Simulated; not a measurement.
Basis-set extrapolation for C₂H₅PSi, SMILES `C#C[SiH2]P` (PBE0-D4/def2-TZVP geometry, frozen core, the Gaussian-basis code of the program). Multiplicity 1, RHF reference.

```tsv
	def2-TZVPP	def2-QZVPP
HF	-708.316861	-708.338728
MP2 correlation	-0.579821	-0.620482
CCSD(T) correlation	-0.656114	not run
```

Energies in hartree. Use E(X) = E(∞) + A·exp(−7.88·√X) for Hartree–Fock and E(X) = E(∞) + B·X^(−2.97) for correlation, with X = 3 and 4, and add CCSD(T) minus MP2 of the smaller set to the MP2 limit.

Task: What is the CCSD(T) energy at the basis-set limit?

Result: HF limit: -708.338728 + (-0.021867) × 0.13774 = -708.34174. MP2 limit: -0.620482 + (-0.040661) × 0.74074 = -0.65060. Higher-order term: -0.656114 − (-0.579821) = -0.07629. Total: -709.06863 hartree, 251.1 kJ/mol below CCSD(T)/def2-TZVPP.

Wall-clock times of runs on this molecule (9 atoms): PBE0-D4/def2-TZVPP single point, 4.2 s; PBE0-D4/def2-TZVP vibrational analysis, 2.7 min. They ran on 2 threads of Arm Neoverse V1. The hosts were shared, so the times are rough. The program was a development build.
